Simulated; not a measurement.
Values are calculated unless marked as measured or tabulated.
Kinetic energies: the exact non-interacting value of the Kohn-Sham orbitals and orbital-free approximations, as 100 (|E| - |E exact|)/|E exact|, negative where the magnitude is too small. Species: As4+ [Ar] 3d10 4s1; Fr+ [Rn]. Code: a radial shooting solver on a logarithmic mesh with Libxc functionals. Model: non-relativistic Kohn-Sham, r2SCAN, spin-polarised, spherical densities, point nucleus; meta-GGA in the generalised Kohn-Sham scheme. Every spin shell is full or empty, so the densities are truly spherical. Functionals are evaluated on that one density, not self-consistently.

functional          As4+      Fr+
exact (hartree)  2230.66  22475.4
Thomas-Fermi       -6.09    -4.47
von Weizsacker    -52.09   -65.58
TF + vW           +41.83   +29.95
TF + vW/9          -0.76    -0.65
TF + vW/5          +3.50    +2.41
LC94               -0.01    +0.05
APBEK              +0.08    +0.07
revAPBEK           +0.30    +0.20
Perdew 92          -0.75    -0.64
Thakkar            -0.49    -0.78
Pearson            -1.16    -0.79
LKT               +22.66   +15.44
PG1               +17.95   +12.03
DePristo-Kress     -0.11    -0.18
Ernzerhof          -0.39    -0.45

Time and hardware: of two timed runs behind this, the shorter needed 0.25 s of wall time and the longer 0.4 s, on one thread (processor not recorded).
